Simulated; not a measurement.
Reactions of `[OH][AlH][SiH2]O`.

Program: an electronic-structure code. Geometries: PBE0-D4/def2-TZVP. ΔE: electronic, gas phase. CCSD(T)/CBS adds triple-zeta CCSD(T) − MP2 to the extrapolated MP2 energy (def2 sets, frozen cores). This one scheme is used for every species. DFT in def2-TZVPP. B3LYP here is the variant with VWN-RPA as its local correlation; programs differ in this. For Ge outer-core shells are correlated without core-valence functions, which leaves a few kJ/mol of doubt a bond. Scalar relativity is left out up to krypton. One conformer a species, not always the lowest.

| reaction | B3LYP-D4 (kJ/mol) | CCSD/CBS(def2) (kJ/mol) | MP2/CBS(def2) (kJ/mol) | PBE0-D4 (kJ/mol) | CCSD(T)/CBS(def2) (kJ/mol) |
| --- | --- | --- | --- | --- | --- |
| `[OH][AlH][SiH2]O` + CH₃SH → `[OH][AlH][CH2]S` + silanol | -11 | -14 | -23 | -4 | -14 |
| `[OH][AlH][SiH2]O` + `C#C[BH][ZnH]` → `C#[C][AlH][OH]` + `O[SiH2][BH][ZnH]` | 1 | -14 | -13 | 5 | -11 |
| `[OH][AlH][SiH2]O` + `[NH2][GeH3]` → `[NH2][AlH][OH]` + `O[SiH2][GeH3]` | -123 | -124 | -129 | -117 | -123 |
| `[OH][AlH][SiH2]O` + `N[SiH3]` → `[OH][AlH][NH][SiH3]` + silanol | -115 | -119 | -128 | -102 | -118 |
| `[OH][AlH][SiH2]O` + SiH₄ → `O[SiH2][AlH][SiH3]` + H₂O | 137 | 133 | 141 | 116 | 131 |
| `[OH][AlH][SiH2]O` + CH₄ → `C[SiH2][AlH][OH]` + H₂O | 84 | 79 | 79 | 73 | 78 |
| `[OH][AlH][SiH2]O` + `[SiH3]C(Cl)Cl` → `O[SiH2][AlH][Cl]` + `OC([SiH3])Cl` | -29 | -25 | -17 | -35 | -23 |
| `[OH][AlH][SiH2]O` → `O[SiH2][O][AlH2]` | -146 | -150 | -155 | -129 | -147 |

Largest T1 diagnostic: 0.016, for `C#C[BH][ZnH]`.

Wall times of runs on species here (3 to 11 atoms): PBE0-D4/def2-TZVPP single point (21 runs), 0.2 to 7 s each; B3LYP-D4/def2-TZVPP single point (21 runs), 0.25 to 11 s each; CCSD(T)/def2-TZVPP single point (19 runs), 0.3 s to 3.8 min each; PBE0-D4/def2-TZVP vibrational analysis (19 runs), 0.8 s to 3.3 min each. They ran on 2 to 4 threads of various Arm Neoverse and Intel Xeon processors (where recorded). Some hosts were shared, so the times are rough. The program was a development build.
